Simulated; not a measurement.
Results of a calculation; reference values are marked as such.
All-electron atom: Cu+ in [Ar] 3d10 (the NIST ground configuration). Code: a radial shooting solver on a logarithmic mesh with Libxc functionals. Model: scalar-relativistic Kohn-Sham, BLYP, spin-polarised, spherical densities, point nucleus.

Normalised radial functions P(r) = r R(r), r in bohr:

r              3s      3d
0.003205   0.1128  0.0000
0.004107   0.1399  0.0000
0.005263   0.1721  0.0000
0.00669    0.2082  0.0001
0.008573   0.2502  0.0002
0.01099    0.2952  0.0003
0.01408    0.3399  0.0006
0.01804    0.3786  0.0013
0.02293    0.4018  0.0025
0.02939    0.3990  0.0049
0.03766    0.3535  0.0095
0.04826    0.2498  0.0182
0.06185    0.0783  0.0339
0.07862   -0.1466  0.0603
0.1007    -0.4068  0.1055
0.1291    -0.6261  0.1770
0.1654    -0.7054  0.2822
0.2103    -0.5591  0.4187
0.2695    -0.1469  0.5878
0.3454     0.4428  0.7620
0.4426     1.0031  0.9042
0.5672     1.3040  0.9742
0.721      1.2488  0.9522
0.9239     0.9257  0.8485
1.184      0.5336  0.6962
1.517      0.2349  0.5295
1.944      0.0756  0.3719
2.472      0.0176  0.2411
3.167      0.0025  0.1361
4.059      0.0002  0.0645

3s: eigenvalue -123.21 eV, 2 radial nodes at r = 0.0677, 0.288 bohr, <r> = 0.713 bohr, 90 % of the charge inside 1.07 bohr. 3d: eigenvalue -13.721 eV, 0 radial nodes, <r> = 1.02 bohr, 90 % of the charge inside 1.84 bohr.

The calculation behind this took 0.18 s on one thread (processor not recorded).
